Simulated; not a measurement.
Species: MoH (charge 0, quartet). The quartet is an excited spin state: the ground state of MoH is a sextet, so the values below are not the ground-state electron affinity. 
Structure (B3LYP-D3(BJ)/def2-TZVP minimum search):
```
Mo
H 1 1.7037
```
Charge 0, spin multiplicity 4.

Wanted: vertical electron affinity (to the quintet state of charge -1; a negative value means that the extra electron is unbound and the number depends on the basis; each state is the SCF solution reached for its spin; the UHF <S^2> is 6.86 for the quintet (pure: 6.00) and 4.78 for the quartet (pure: 3.75); for the quintet T1 is 0.091; for the quartet T1 is 0.135), in eV. With spin contamination and T1 this large, the coupled-cluster rows, CCSD(T) above all, are no reference for the others. Frozen core in correlated methods unless marked; unrestricted references for open shells; no spin-orbit coupling. Frozen are the shells of the preceding noble gas and the d and f shells that filled before the atom's block. In def2 rows, elements after Kr have scalar-relativistic effective core potentials. Anions need diffuse functions: plain sets have none, and the def2-D sets add few, on some elements no p functions. 

```tsv
level	program	vertical electron affinity (eV)
SVWN5/def2-TZVPD	unnamed code	(withheld)
PBE/def2-TZVPD	unnamed code	(withheld)
r2SCAN/def2-TZVPD	unnamed code	(withheld)
B3LYP/def2-TZVPD	unnamed code	1.40
PBE0/def2-TZVPD	unnamed code	1.42
BHLYP/def2-TZVPD	unnamed code	1.29
CAM-B3LYP/def2-TZVPD	unnamed code	1.36
wB97M-V/def2-TZVPD	unnamed code	1.44
wB97X-V/def2-TZVPD	unnamed code	(withheld)
wB97X/def2-TZVPD	unnamed code	1.32
CCSD/def2-SVPD	unnamed code	0.98
CCSD/def2-QZVPPD	unnamed code	1.33
CCSD(T)/def2-TZVPPD	unnamed code	0.43
CCSD(T)/def2-QZVPPD	unnamed code	0.67
```

Question: Complete the blanks.

Answer: 
- SVWN5/def2-TZVPD, vertical electron affinity (eV): 1.73
- PBE/def2-TZVPD, vertical electron affinity (eV): 1.38
- r2SCAN/def2-TZVPD, vertical electron affinity (eV): 1.43
- wB97X-V/def2-TZVPD, vertical electron affinity (eV): 1.27
